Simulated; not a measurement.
Input:

Input:
```yaml
crystal:
  periodic: [false, false, false]
  atoms:
    - {symbol: C, position_ang: [-1.28168705, 0.03828365, 0.03970616]}
    - {symbol: C, position_ang: [-0.25634081, -1.09377090, 0.04137821]}
    - {symbol: C, position_ang: [1.05138100, -0.69315137, -0.00876989]}
    - {symbol: C, position_ang: [1.54140757, 0.60846512, -0.06121117]}
    - {symbol: N, position_ang: [1.88617484, 1.71937009, -0.10569558]}
    - {symbol: H, position_ang: [-0.88924052, 1.06794553, -0.00113266]}
    - {symbol: H, position_ang: [-1.95387391, -0.09618665, -0.81744902]}
    - {symbol: H, position_ang: [-1.90191320, -0.04612847, 0.94125755]}
    - {symbol: H, position_ang: [1.83574882, -1.46138574, -0.00941987]}
basis:
  gaussian:
    orbitals: def2-TZVP
hamiltonian:
  xc: b3lyp
  dispersion: d3bj
total_charge: -1
relax: {f_tol: 0.002, max_steps: 150}
```

**Question.** Which total energy does the run end on?

**Answer.** -209.62061 Eh (B3LYP-D3(BJ)/def2-TZVP). The basis has 179 functions. The run takes about 70 core-seconds (a rough figure).
